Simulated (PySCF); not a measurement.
In(F)3(AsH3) (AsF₃H₃In), SMILES [AsH3].[F][In]([F])[F] (of its parts, which are bonded in the computed structure), neutral, multiplicity 1.

Coordinates come from a B3LYP-D3(BJ)/def2-SVP optimisation. The structure was generated by enumeration; whether it is a known compound was not checked. The def2 effective core potentials stand for the cores of In; spin–orbit coupling is left out.

Method: IEF-PCM-B3LYP/def2-SVP (PySCF).

The values are the electrostatic part of the solvation free energy, E(continuum) − E(gas) at the gas-phase geometry, in a cavity of scaled van der Waals radii (PySCF's table); cavitation and dispersion terms are not included. A continuum can't describe solvent molecules that bind to the metal. In vacuum the orbital gap is 6.84 eV. The dipole moment in vacuum is 5.85 D.

Computed values in water (ε = 78.36), N,N-dimethylformamide (ε = 37.22), diethylether (ε = 4.24):
```
solvent                    ε  ΔG(elec) (kcal/mol)  dipole (D)  gap (eV)
---------------------  -----  -------------------  ----------  --------
water                  78.36                -16.7        7.15      6.42
N,N-dimethylformamide  37.22                -16.4        7.13      6.43
diethylether            4.24                -11.9        6.78      6.56
```
